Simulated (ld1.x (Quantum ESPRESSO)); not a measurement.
## Pseudopotential generation for neptunium: PAW, LDA (PZ), scalar-relativistic.

```json
{
  "Element": "neptunium",
  "Generator": "ld1.x (Quantum ESPRESSO) 7.5",
  "Type": "PAW",
  "Functional": "LDA (PZ)",
  "Relativity": "scalar-relativistic",
  "Frozen core": "[Xe] 4f14",
  "Valence charge": "25",
  "Reference configuration": "5d10 5f4 6s2 6p6 6d1 7s2 7p0",
  "Partial waves": "6s (bound): rcut 1.80, rcutus 2.00 bohr; 7s (bound): rcut 1.80, rcutus 2.00 bohr; 6p (bound): rcut 2.65, rcutus 3.35 bohr; 7p (bound, empty): rcut 2.65, rcutus 3.35 bohr; 5d (bound): rcut 1.30, rcutus 1.65 bohr; 6d (bound): rcut 1.30, rcutus 1.65 bohr; 5f (bound): rcut 1.70, rcutus 1.80 bohr; 5f channel at 4.7 Ry: rcut 1.70, rcutus 1.80 bohr",
  "Local potential": "all-electron potential smoothed inside 2.05 bohr (lloc = -2)",
  "Core correction": "a·sin(br)/r model core, default radius (ld1.x builds one for every PAW set, though the input has nlcc=.false.)",
  "Augmentation charge": "PSQ, inside the norm-conserving radii"
}
```

All-electron outer shells of the reference configuration (LDA (PZ), scalar-relativistic, ld1.x):

```
shell  level (eV)  outermost node (bohr)  outermost maximum (bohr)
   5s     -326.11                   0.37                      0.62
   5p     -217.31                   0.40                      0.69
   5d     -104.67                   0.42                      0.78
   6s      -50.18                   0.76                      1.31
   6p      -24.13                   0.87                      1.58
   7s       -4.48                   1.71                      3.38
   5f       -4.41                   0.43                      1.02
   6d       -2.42                   1.05                      2.38
   7p       -1.21                   2.17                      4.92
```

Calculated quality:

```
Configuration tests                       : test run stopped at test 3 of 9 (negative rho)
Lowest eigenvalue of the overlap operator : -0.15 (p channel); it is negative, so in a basis up to 400 Ry S is not positive definite and the file is unfit for use
Density cutoff estimated by the generator : 306 Ry
```

The ghost test of this file was not conclusive. Its overlap operator is not positive definite in a basis up to 400 Ry (lowest eigenvalue p -0.15), so the file is unfit for use: the generalised eigenproblem breaks down once the basis is large enough, and its test numbers describe a broken file.

Generation and tests took about 1.7 s on one core of a shared server CPU.
